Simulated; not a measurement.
The numbers below are computed, except where a source is named.
Task: The mean radii <r> (bohr) of the occupied orbitals of an atom or ion are listed with their occupations. Code: a radial shooting solver on a logarithmic mesh with Libxc functionals. Model: scalar-relativistic Kohn-Sham, BLYP, spin-polarised, spherical densities, point nucleus.

orbital  occ.      <r>
1s up       1  0.01408
1s down     1  0.01408
2s up       1  0.05918
2s down     1  0.05918
2p up       3  0.05486
2p down     3  0.05486
3s up       1   0.1527
3s down     1   0.1527
3p up       3   0.1565
3p down     3   0.1565
3d up       5   0.1422
3d down     5   0.1422
4s up       1   0.3316
4s down     1   0.3316
4p up       3   0.3565
4p down     3   0.3565
4d up       5   0.3707
4d down     5   0.3707
4f up       7   0.3702
4f down     7   0.3701
5s up       1   0.6965
5s down     1   0.6965
5p up       3   0.7840
5p down     3   0.7838
5d up       5   0.9259
5d down     5   0.9246
6s up       1    1.498
6s down     1    1.496
6p up       3    1.769
6p down     2    1.771

Name the element and its charge. Open shells, if any, are filled with parallel spins first.

Result: Z = 90, thorium, charge +5: Th5+ in [Hg] 6p5. The 1s radius gives Z: for a bare nucleus <r> = (2 gamma + 1)/(2Z) with gamma = sqrt(1 - (Z/c)^2), 0.01393 bohr for Z = 90, and screening makes it slightly larger (0.01408 here). The occupations add up to 85, and the charge is Z minus that.

Time and hardware: the calculation behind this took 0.41 s of wall time on one thread (processor not recorded).
